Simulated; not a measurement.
Reactions of C₂H₇BO₃ (`CCOB(O)O`).

Isolated molecules relaxed with PBE0-D4/def2-TZVP; ΔE leaves out vibrations. CCSD(T)/CBS is the MP2 limit (def2-TZVPP, def2-QZVPP) plus CCSD(T) − MP2 in def2-TZVPP, frozen cores. This one scheme is used for every species. Functionals use def2-TZVPP. Triplets are unrestricted, without spin–orbit coupling. Elements past krypton have def2 core potentials. For Te outer-core shells are correlated without core-valence functions, which leaves a few kJ/mol of doubt a bond. One conformer a species, not always the lowest.

```csv
reaction,r2SCAN-D4 (eV),B2PLYP (eV),ωB97X-V (eV),CCSD(T)/CBS(def2) (eV)
`CCOB(O)O` + `C[Si](F)(F)Cl` → `OB(O)Cl` + `CCO[Si](C)(F)F`,0.26,0.26,0.25,0.26
`CCOB(O)O` + `O=C[TeH]` → `OB(O)[TeH]` + `CCOC=O`,0.43,0.47,0.33,0.43
`CCOB(O)O` + `OBCl` → `CCOBCl` + `OB(O)O`,-0.01,-0.02,-0.01,-0.01
`CCOB(O)O` → `OB(O)O` + `C=C`,0.79,0.61,0.85,0.66
`CCOB(O)O` + `OB(F)F` → `COB(F)F` + `COB(O)O`,0.67,0.64,0.64,0.70
`CCOB(O)O` + H₂ → `CCOBO` + H₂O,1.11,1.03,1.04,1.01
`CCOB(O)O` + `N=C=CO` → `CCN=C=CO` + `OB(O)O`,-0.30,-0.32,-0.28,-0.33
`CCOB(O)O` + `CC[TeH]` → `CC[Te]B(O)O` + `CCO`,0.91,0.96,0.93,0.88
`CCOB(O)O` → `[CH2]` (triplet) + `COB(O)O`,4.41,4.54,4.75,4.65
`CCOB(O)O` + SiH₄ → `OB(O)OC[SiH3]` + CH₄,-0.05,-0.01,0.00,-0.02
```

Largest T1 diagnostic: 0.016, for `O=C[TeH]`.

Wall-clock times of runs on species here (2 to 15 atoms): PBE0-D4/def2-TZVPP single point (26 runs), 0.05 to 10 s each on 2 to 4 threads, plus one NVIDIA H100 GPU for 4 of the runs; PBE0-D4/def2-TZVP vibrational analysis (18 runs), 0.15 s to 4 min each on 2 to 4 threads. They ran on various AMD EPYC, Arm Neoverse and Intel Xeon processors (where recorded). Some hosts and some GPUs were shared with other jobs. The program was a development build.
